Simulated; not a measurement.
Reactions of Ge₂H₁₂Si₃ (`[SiH3][SiH2][GeH2][SiH2][GeH3]`).

Isolated molecules relaxed with PBE0-D4/def2-TZVP; ΔE leaves out vibrations. CCSD(T)/CBS adds triple-zeta CCSD(T) − MP2 to the extrapolated MP2 energy (def2 sets, frozen cores). This one scheme is used for every species. DFT in def2-TZVPP. B3LYP here is the variant with VWN-RPA as its local correlation; programs differ in this. For Ge outer-core shells are correlated without core-valence functions, which leaves a few kJ/mol of doubt a bond. Scalar relativity is left out up to krypton. Each species was taken in one conformer, which may not be the lowest. Close contacts that the SMILES don't draw, and that count in the energies: H···Al 2.01 Å in `[AlH2][SiH2][SiH2][SiH3]`.

```tsv
reaction	ωB97M-V (eV)	B3LYP-D4 (eV)	ωB97X-V (eV)
`[SiH3][SiH2][GeH2][SiH2][GeH3]` + HCl → `Cl[SiH2][GeH3]` + `[SiH3][SiH2][GeH3]`	-0.65	-0.60	-0.64
`[SiH3][SiH2][GeH2][SiH2][GeH3]` + `[OH][GeH2][SiH2][SiH3]` → `[SiH3][SiH2][GeH2][GeH2][SiH2][SiH3]` + `O[SiH2][GeH3]`	-0.84	-0.83	-0.78
`[SiH3][SiH2][GeH2][SiH2][GeH3]` + `[SiH3][GeH3]` → `[SiH3][GeH2][SiH2][GeH2][SiH2][GeH3]` + SiH₄	-0.26	-0.26	-0.21
`[SiH3][SiH2][GeH2][SiH2][GeH3]` + `OC(=S)O[SiH3]` → `OC(=S)[O][GeH3]` + `[SiH3][SiH2][GeH2][SiH2][SiH3]`	0.82	0.77	0.75
`[SiH3][SiH2][GeH2][SiH2][GeH3]` + `[OH][GeH2][GeH3]` → `[GeH3][SiH2][GeH2][SiH2][GeH2][GeH3]` + `O[SiH3]`	-0.98	-0.94	-0.90
`[SiH3][SiH2][GeH2][SiH2][GeH3]` + `[SiH3][GeH2][SiH3]` → `[SiH3][GeH2][SiH2][SiH2][GeH3]` + `[SiH3][SiH2][GeH3]`	0.16	0.15	0.13
`[SiH3][SiH2][GeH2][SiH2][GeH3]` + `[GeH3][SiH2][GeH3]` → `[SiH3][SiH2][GeH2][GeH2][SiH2][GeH3]` + `[SiH3][GeH3]`	-0.19	-0.20	-0.16
`[SiH3][SiH2][GeH2][SiH2][GeH3]` + `[AlH2][SiH2][SiH2][SiH3]` → `[AlH2][SiH2][GeH3]` + `[SiH3][SiH2][SiH2][GeH2][SiH2][SiH3]`	0.12	0.05	0.08
`[SiH3][SiH2][GeH2][SiH2][GeH3]` + `[SiH3][SiH2][GeH3]` → `[GeH3][SiH2][GeH3]` + `[SiH3][SiH2][GeH2][SiH2][SiH3]`	0.00	0.00	0.00
`[SiH3][SiH2][GeH2][SiH2][GeH3]` + `[SiH3][GeH2][SiH2][SiH2][GeH3]` → `[SiH3][GeH2][GeH2][SiH2][GeH3]` + `[SiH3][SiH2][SiH2][SiH2][GeH3]`	0.01	-0.01	0.00
```

**Question.** Give the CCSD(T)/CBS values in the same order. (Estimate.)

**Answer.** The program gave: -0.58, -0.84, -0.27, 0.82, -1.00, 0.15, -0.19, 0.09, 0.01, 0.01 eV.

Largest T1 diagnostic: 0.016, for `OC(=S)O[SiH3]`.

Wall-clock times of runs on species here (2 to 20 atoms): PBE0-D4/def2-TZVPP single point (25 runs), 0.2 to 7 s each on 2 to 6 threads, plus one NVIDIA H100 GPU for 10 of the runs; B97M-V/def2-TZVPP single point (23 runs), 0.7 to 17 s each on 2 to 6 threads, plus one NVIDIA H100 GPU for 10 of the runs; PBE0-D4/def2-TZVP relaxation (25 runs), 0.65 to 91 s each on 2 to 6 threads, plus one NVIDIA H100 GPU for 10 of the runs; PBE0-D4/def2-TZVP vibrational analysis (13 runs), 1.5 s to 4 min each on 2 to 4 threads. They ran on various AMD EPYC, Arm Neoverse and Intel Xeon processors (where recorded). Some hosts and some GPUs were shared, and the program was a development build.
